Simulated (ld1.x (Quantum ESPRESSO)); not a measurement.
## Building the PAW potential for Ti (Z = 22) (Wu–Cohen, scalar-relativistic).

ld1.x (Quantum ESPRESSO) 7.5 was run on this input:

```
&input
   title='Ti', zed=22., rel=1, dft='WC', iswitch=3,
   config='[Ar] 3d2 4s2 4p0',
   nld=3, rlderiv=3.90, eminld=-5.0, emaxld=5.0, deld=0.02
 /
 &inputp
   pseudotype=3, lpaw=.true., tm=.true., lloc=-1, rcloc=2.60,
   nlcc=.true., new_core_ps=.true., rcore=1.20,
   which_augfun='BESSEL', rmatch_augfun=0.85,
   file_pseudopw='Ti.UPF', file_wfcaegen='ae.wfc', file_wfcncgen='nc.wfc', file_beta='beta', file_chi='chi', file_wfcusgen='us.wfc'
 /
6
4S  1  0   2.00   0.00  2.80  3.60  0.0
4S  1  0   0.00   0.25  2.80  3.60  0.0
3P  2  1   6.00   0.00  1.50  1.70  0.0
4P  3  1   0.00   0.00  1.50  1.70  0.0
3D  3  2   2.00   0.00  1.15  1.35  0.0
3D  3  2   0.00   0.40  1.15  1.35  0.0
 &test
   configts(1)='3p6 3d2 4s2 4p0'
 /
```

Command:

```bash
ld1.x < Ti.in > Ti.out
```

Output (shortened: banner, matrices, multipoles, cross overlaps and the repeated all-electron block are left out):

```
Program LD1 v.7.5
     --------------------------- All-electron run ----------------------------

     Ti
     scalar relativistic calculation

     atomic number is 22.00
     dft =WC   lsd =0 sic =0 latt =0  beta=0.20 tr2=1.0E-14
     Exchange-correlation= WC
                           (   1   4  11   4   0   0   0)
     mesh =1177 r(mesh) = 100.37945 a.u. xmin = -7.00 dx = 0.01250
     1 Ry =  13.60569312 eV, c = 137.03599908

     n l     nl                  e(Ry)          e(Ha)          e(eV)
     1 0     1S 1( 2.00)      -357.7205      -178.8602     -4867.0348
     2 0     2S 1( 2.00)       -39.4364       -19.7182      -536.5592
     2 1     2P 1( 6.00)       -32.6533       -16.3267      -444.2714
     3 0     3S 1( 2.00)        -4.5915        -2.2957       -62.4702
     3 1     3P 1( 6.00)        -2.8516        -1.4258       -38.7974
     3 2     3D 1( 2.00)        -0.3148        -0.1574        -4.2826
     4 0     4S 1( 2.00)        -0.3297        -0.1649        -4.4860
     4 1     4P 1( 0.00)        -0.1057        -0.0529        -1.4388

     final scf error:  7.3E-15 reached in  25 iterations

     Etot =   -1706.411004 Ry,    -853.205502 Ha,  -23216.904456 eV

     Ekin =    1720.759273 Ry,     860.379637 Ha,   23412.122610 eV
     Encl =   -4057.858249 Ry,   -2028.929124 Ha,  -55209.974071 eV
     Eh   =     713.798491 Ry,     356.899245 Ha,    9711.723214 eV
     Exc  =     -83.110518 Ry,     -41.555259 Ha,   -1130.776209 eV

     normalization and overlap integrals

     s(1S/1S) =  1.000000  <r> =   0.0696  <r2> =    0.0065  r(max) =   0.0455
     s(2S/2S) =  1.000000  <r> =   0.3252  <r2> =    0.1251  r(max) =   0.2682
     s(2P/2P) =  1.000000  <r> =   0.2900  <r2> =    0.1038  r(max) =   0.2196
     s(3S/3S) =  1.000000  <r> =   1.0074  <r2> =    1.1716  r(max) =   0.8685
     s(3P/3P) =  1.000000  <r> =   1.0863  <r2> =    1.3922  r(max) =   0.9016
     s(3D/3D) =  1.000000  <r> =   1.6160  <r2> =    3.5627  r(max) =   0.9841
     s(4S/4S) =  1.000000  <r> =   3.4895  <r2> =   14.0312  r(max) =   2.9196
     s(4P/4P) =  1.000000  <r> =   4.8059  <r2> =   27.3166  r(max) =   3.7960

     ------------------------ End of All-electron run ------------------------

     --------------------- Generating PAW atomic setup --------------------

      Generating local potential from pseudized AE potential:
      Matching radius rcloc =   2.6000

      Local pseudo, rcloc= 2.609 Estimated cut-off energy=     3.52 Ry

      Computing core charge for nlcc:

       r > 1.20 : true rho core
      Core charge pseudized with two Bessel functions
      Integrated core pseudo-charge :   2.82
      Wfc-us  4S rcutus= 3.611  Estimated cut-off energy=     3.64 Ry
      Wfc-us  4S rcutus= 3.611  Estimated cut-off energy=     5.46 Ry
      Wfc-us  3P rcutus= 1.706  Estimated cut-off energy=    28.74 Ry
      Wfc-us  4P rcutus= 1.706  Estimated cut-off energy=    53.05 Ry
      Wfc-us  3D rcutus= 1.362  Estimated cut-off energy=    60.91 Ry
      Wfc-us  3D rcutus= 1.362  Estimated cut-off energy=    63.67 Ry

     Required augmentation: BESSEL   radius:    0.850000
     Suggested rho cutoff for augmentation: 134.97 Ry

     Estimated PAW energy = -145.235655 Ryd

     ------------------- End of pseudopotential generation -------------------

     Computing logarithmic derivative in   3.91661
     Computing logarithmic derivative in   3.91661
     Computing the partial wave expansion
     R is outside the sphere for l=    0 j= 0.00
     R is outside the sphere for l=    0 j= 0.00
     R is outside the sphere for l=    1 j= 0.00
     R is outside the sphere for l=    1 j= 0.00
     R is outside the sphere for l=    2 j= 0.00
     R is outside the sphere for l=    2 j= 0.00

     ---------------------- Testing the pseudopotential ----------------------

     Ti
     scalar relativistic calculation

     atomic number is 22.00   valence charge is 10.00
     dft = SLA  PW   WCX  PBC   lsd =0 sic =0 latt =0  beta=0.20 tr2=1.0E-14
     mesh =1177 r(mesh) = 100.37945 xmin = -7.00 dx = 0.01250

     n l     nl             e AE (Ry)        e PS (Ry)    De AE-PS (Ry)
     2 1     3P   1( 6.00)       -2.85156       -2.85156        0.00000
     3 2     3D   1( 2.00)       -0.31477       -0.31477        0.00000
     1 0     4S   1( 2.00)       -0.32972       -0.32972        0.00000
     3 1     4P   1( 0.00)       -0.10575       -0.10575       -0.00000

     eps = 1.8E-15  iter =  4

     Etot =   -1706.411004 Ry,    -853.205502 Ha,  -23216.904456 eV
     Etotps =  -145.235654 Ry,     -72.617827 Ha,   -1976.031745 eV

     Ekin =     103.798110 Ry,      51.899055 Ha,    1412.245225 eV
     Encl =    -226.373369 Ry,    -113.186685 Ha,   -3079.966594 eV
     Ehrt =      60.450124 Ry,      30.225062 Ha,     822.465834 eV
     Ecxc =     -83.110518 Ry,     -41.555259 Ha,   -1130.776209 eV
     (Ecc =      -3.246769 Ry,      -1.623384 Ha,     -44.174543 eV)

     ---------------------- End of pseudopotential test ----------------------
```

Generation and configuration tests took about 1.3 s on one core of a shared server CPU.

Transferability test of the new file with ld1.x, input:

```
&input
   title='Ti', zed=22., rel=1, dft='WC', iswitch=2,
   config='[Ar] 3d2 4s2 4p0'
 /
 &test
   file_pseudo='Ti.UPF', nconf=8,
   configts(1)='3p6 3d2 4s2 4p0',
   configts(2)='3p6 3d2 4s1 4p0',
   configts(3)='3p6 3d2 4s0 4p0',
   configts(4)='3p6 3d1 4s0 4p0',
   configts(5)='3p6 3d2 4s1.5 4p0',
   configts(6)='3p6 3d1 4s2 4p0',
   configts(7)='3p6 3d0 4s0 4p0',
   configts(8)='3p6 3d1 4s2 4p1'
 /
```

```bash
ld1.x < Ti.test.in > Ti.test.out
```

Pseudopotential blocks of its output, shortened (energy terms left out; the distinct warnings before each block abridged to one line each):

```
     ---------------------- Testing the pseudopotential ----------------------

     n l     nl             e AE (Ry)        e PS (Ry)    De AE-PS (Ry)
     2 1     3P   1( 6.00)       -2.85156       -2.85156        0.00000
     3 2     3D   1( 2.00)       -0.31477       -0.31477        0.00000
     1 0     4S   1( 2.00)       -0.32972       -0.32972        0.00000
     3 1     4P   1( 0.00)       -0.10575       -0.10575       -0.00000

     eps = 1.8E-15  iter =  4

     Etot =   -1706.411004 Ry,    -853.205502 Ha,  -23216.904456 eV
     Etotps =  -145.235654 Ry,     -72.617827 Ha,   -1976.031745 eV

     ---------------------- End of pseudopotential test ----------------------

          Warning: n=2, l=1 expected 0 nodes, found 1
     ---------------------- Testing the pseudopotential ----------------------

     n l     nl             e AE (Ry)        e PS (Ry)    De AE-PS (Ry)
     2 1     3P   1( 6.00)       -3.38904       -3.39616        0.00712  !
     3 2     3D   1( 2.00)       -0.83798       -0.84248        0.00450
     1 0     4S   1( 1.00)       -0.75966       -0.75675       -0.00291
     3 1     4P   1( 0.00)       -0.48174       -0.48198        0.00024

     eps = 2.0E-15  iter = 16

     Etot =   -1705.869685 Ry,    -852.934843 Ha,  -23209.539444 eV
     Etotps =  -144.695742 Ry,     -72.347871 Ha,   -1968.685858 eV
     dEtot_ae =       0.541318 Ry
     dEtot_ps =       0.539913 Ry,   Delta E=       0.001406 Ry

     ---------------------- End of pseudopotential test ----------------------

          ---------------------- Testing the pseudopotential ----------------------

     n l     nl             e AE (Ry)        e PS (Ry)    De AE-PS (Ry)
     2 1     3P   1( 6.00)       -4.01944       -4.02737        0.00794  !
     3 2     3D   1( 2.00)       -1.44357       -1.44815        0.00458
     1 0     4S   1( 0.00)       -1.22416       -1.22062       -0.00354
     3 1     4P   1( 0.00)       -0.89776       -0.89801        0.00026

     eps = 3.8E-15  iter = 10

     Etot =   -1704.883998 Ry,    -852.441999 Ha,  -23196.128490 eV
     Etotps =  -143.713392 Ry,     -71.856696 Ha,   -1955.320303 eV
     dEtot_ae =       1.527005 Ry
     dEtot_ps =       1.522263 Ry,   Delta E=       0.004742 Ry

     ---------------------- End of pseudopotential test ----------------------

          BEWARE! Errors in PS-KS equations
     Warning: n=1, l=0 expected 0 nodes, found 3
     Warning: n=3, l=1 expected 1 nodes, found 2
     Warning: n=3, l=2 expected 0 nodes, found 1
     ---------------------- Testing the pseudopotential ----------------------

     n l     nl             e AE (Ry)        e PS (Ry)    De AE-PS (Ry)
     2 1     3P   1( 6.00)       -5.20965       -5.20965        0.00000
     3 2     3D   1( 1.00)       -2.54995       -2.58904        0.03909  !
     1 0     4S   1( 0.00)       -1.92783       -1.92783        0.00000
     3 1     4P   1( 0.00)       -1.52369       -1.52369        0.00000

     eps = 6.8E-18  iter =  4

     Etot =   -1702.904604 Ry,    -851.452302 Ha,  -23169.197453 eV
     Etotps =  -102.405524 Ry,     -51.202762 Ha,   -1393.298131 eV
     dEtot_ae =       3.506400 Ry
     dEtot_ps =      42.830131 Ry,   Delta E=     -39.323731 Ry

     ---------------------- End of pseudopotential test ----------------------

          ---------------------- Testing the pseudopotential ----------------------

     n l     nl             e AE (Ry)        e PS (Ry)    De AE-PS (Ry)
     2 1     3P   1( 6.00)       -3.10748       -3.11176        0.00428
     3 2     3D   1( 2.00)       -0.56484       -0.56761        0.00277
     1 0     4S   1( 1.50)       -0.53967       -0.53825       -0.00143
     3 1     4P   1( 0.00)       -0.28735       -0.28760        0.00025

     eps = 8.3E-15  iter = 14

     Etot =   -1706.194247 Ry,    -853.097123 Ha,  -23213.955327 eV
     Etotps =  -145.019225 Ry,     -72.509613 Ha,   -1973.087075 eV
     dEtot_ae =       0.216757 Ry
     dEtot_ps =       0.216429 Ry,   Delta E=       0.000328 Ry

     ---------------------- End of pseudopotential test ----------------------
```

The test run then stopped with an error in new_paw_hamiltonian: “negative rho”.
